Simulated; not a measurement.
Reactions of C3H7ClO, SMILES `COC(C)Cl`.

Gas-phase electronic energies from the program, PBE0-D4/def2-TZVP geometries. CCSD(T)/CBS adds triple-zeta CCSD(T) − MP2 to the extrapolated MP2 energy (def2 sets, frozen cores). This one scheme is used for every species. Functionals use def2-TZVPP. Triplets are unrestricted, without spin–orbit coupling. def2 core potentials past Kr. For Br, I, Zr outer-core shells are correlated without core-valence functions, which leaves a few kJ/mol of doubt a bond. Scalar relativity is left out up to krypton. One conformer a species, not always the lowest.

```tsv
reaction	PBE0-D4 (kJ/mol)	CCSD(T)/CBS(def2) (kJ/mol)
`COC(C)Cl` → `[CH2]` (triplet) + `CC(O)Cl`	396	399
`COC(C)Cl` + H₂ → `CCOC` + HCl	-51	-51
`COC(C)Cl` + `[OH][Zr]([F])([F])[Br]` → `C[O][Zr]([F])([F])[Br]` + `CC(O)Cl`	3	6
`COC(C)Cl` → `COCCCl`	36	34
`COC(C)Cl` + `OBS` → `CSBO` + `CC(O)Cl`	-26	-24
`COC(C)Cl` + H₂S → `COC(C)S` + HCl	2	1
`COC(C)Cl` → `OCCCCl`	-9	-13
`COC(C)Cl` + HI → `CC(Cl)I` + CH₃OH	16	6
`COC(C)Cl` + H–F → `CC(F)Cl` + CH₃OH	25	31
`COC(C)Cl` + HI → `COC(Cl)I` + CH₄	36	31
```

Largest T1 diagnostic: 0.015, for `[OH][Zr]([F])([F])[Br]`.

Wall-clock times of runs on species here: PBE0-D4/def2-TZVP vibrational analysis (19 runs), 0.15 s to 5.2 min each. They ran on 2 to 4 threads of various AMD EPYC, Arm Neoverse and Intel Xeon processors (where recorded), plus one NVIDIA H100 GPU for one of the runs. Some shared hosts and GPUs; development build.
